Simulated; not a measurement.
A set of 12 reactions (ligand exchange), with CCSD(T)/CBS values in kJ/mol:

| reaction | ΔE |
| --- | --- |
| `B[SiH](N)[SiH2]F` + `OBF` → `BOBF` + `N[SiH2][SiH2]F` | -131.6 |
| `CO[SiH](F)[Se]C` + `O[SiH3]` → `CO[SiH](F)O[SiH3]` + `C[SeH]` | -75.8 |
| `F[SiH2]CC[SiH3]` + HCl → `[SiH3]CC[SiH2]Cl` + H–F | 30.9 |
| `O[SiH]([SiH3])S` + CH₃OH → `CO[SiH](O)S` + SiH₄ | -119.4 |
| `[CH3][Al]([F])[O][GeH3]` + `CN[SiH2]O` → `C[N]([GeH3])[SiH2]O` + `[CH3][Al]([OH])[F]` | 23.5 |
| `FC[CH](Cl)[GeH3]` + `CO[SiH2]N` → `CO[SiH2][NH][GeH3]` + `FCCCl` | -26.6 |
| `BN=C=N` + `OBF` → `BOBF` + `N=C=N` | 0.4 |
| `B[SiH2][AsH]C` + `N=CF` → `BN=CF` + `C[AsH][SiH3]` | -126.5 |
| `CNBO` + `[SiH3]S` → `OBS[SiH3]` + CH₃NH₂ | 53.8 |
| `B[CH](F)[GeH3]` + `CC(O)[SeH]` → `B[Se]C(C)O` + `F[CH2][GeH3]` | -90.6 |
| `N[CH2][ZnH]` + `C[SiH2]N` → `C[SiH2][NH][ZnH]` + CH₃NH₂ | -79.4 |
| `C=[CH][Al]([Cl])[Cl]` + HBr → `[Cl][Al]([Cl])[Br]` + `C=C` | -140.9 |

Calculated with an electronic-structure code (gas phase, PBE0-D4/def2-TZVP geometries, no zero-point term in ΔE). CBS: MP2 limit from def2 TZ/QZ plus the TZ coupled-cluster correction, frozen cores. This one scheme is used for every species. Functionals use def2-TZVPP. For As, Br, Ge, Se outer-core shells are correlated without core-valence functions, which leaves a few kJ/mol of doubt a bond. Scalar relativity is left out up to krypton. Each species was taken in one conformer, which may not be the lowest.

Give the mean, mean absolute and largest difference (level minus CCSD(T)/CBS, kJ/mol) for: r2SCAN-D4, ωB97X-V, ωB97M-V, PBE, r2SCAN, PBE0, HF/def2-TZVPP, MP2/def2-TZVPP, SCS-MP2/def2-TZVPP, HF/def2-QZVPP, SCS-MP2/def2-QZVPP, HF/CBS(def2), MP2/CBS(def2), CCSD/CBS(def2). (Best estimate.)

The calculation gave: 
| level | mean | mean absolute | largest |
| --- | --- | --- | --- |
| r2SCAN-D4 | 1.8 | 3.9 | -10.8 |
| ωB97X-V | 1.5 | 3.1 | 6.6 |
| ωB97M-V | 1.1 | 4.2 | 9.5 |
| PBE | 7.2 | 9.7 | 23.6 |
| r2SCAN | 2.0 | 4.1 | -11.5 |
| PBE0 | 4.6 | 6.1 | 16.2 |
| HF/def2-TZVPP | -5.4 | 15.2 | -29.6 |
| MP2/def2-TZVPP | -2.3 | 3.1 | -9.3 |
| SCS-MP2/def2-TZVPP | -2.5 | 5.1 | -11.3 |
| HF/def2-QZVPP | -5.7 | 16.2 | -32.2 |
| SCS-MP2/def2-QZVPP | -2.6 | 4.3 | -9.9 |
| HF/CBS(def2) | -5.8 | 16.3 | -32.5 |
| MP2/CBS(def2) | -2.2 | 4.1 | -6.9 |
| CCSD/CBS(def2) | -0.3 | 2.2 | -4.8 |

The largest T1 diagnostic in the set is 0.017, for `N=C=N` (customary mark 0.02).

CCSD(T)/CBS is a level of theory with its own doubt, and the functionals carry their triple-zeta basis error, so these figures describe this set and don't rank the functionals.

Wall-clock times of runs on species here (2 to 14 atoms): PBE0-D4/def2-TZVPP single point (45 runs), 0.15 to 15 s each on 2 to 4 threads, plus one NVIDIA H100 GPU for 5 of the runs; wB97X-V/def2-TZVPP single point (45 runs), 0.4 to 16 s each on 2 to 4 threads, plus one NVIDIA H100 GPU for 5 of the runs; CCSD(T)/def2-QZVPP single point (11 runs), 0.75 s to 5.7 min each on 2 to 4 threads, plus one NVIDIA H100 GPU for 3 of the runs; PBE0-D4/def2-TZVP vibrational analysis (30 runs), 1.2 s to 4.3 min each on 2 to 4 threads. They ran on various AMD EPYC, Arm Neoverse and Intel Xeon processors (where recorded). Some hosts and some GPUs were shared, so the times are rough. The program was a development build.
